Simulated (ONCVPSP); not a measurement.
**BLYP ONCV dataset for Ta (Z = 73), scalar-relativistic all-electron reference.**

```
Element                 : Ta (Z = 73)
Generator               : ONCVPSP 4.0.1
Type                    : optimised norm-conserving Vanderbilt (ONCV)
Functional              : BLYP
Relativity              : scalar-relativistic
Frozen core             : [Xe] 4f14
Valence charge          : 5
Reference configuration : 5d3.5 6s1.5
Partial waves           : 6s: rc 2.75 bohr, ncon 5, nbas 9, qcut 2.9 1/bohr, 2 projectors, debl 1.1 Ha; p scattering state at 0.36 Ha: rc 2.45 bohr, ncon 3, nbas 6, qcut 3.2 1/bohr, 2 projectors, debl 1.3 Ha; 5d: rc 2.65 bohr, ncon 4, nbas 9, qcut 5.6 1/bohr, 2 projectors, debl 3.4 Ha
Local potential         : polynomial inside 1.95 bohr (lpopt 5, dvloc0 3 Ha)
Core correction         : Teter function, fcfact 2.75, rcfact 1
```

Problem. Does this generation succeed?

Solution. No. ONCVPSP 4.0.1 stopped with "sratom123: lschfb convergence ERROR n,l,iter= 4 3 5": the all-electron bound-state solver failed for one shell.

Run time: the ONCVPSP run behind this lasted 0.08 s of wall time on one thread (processor not recorded).
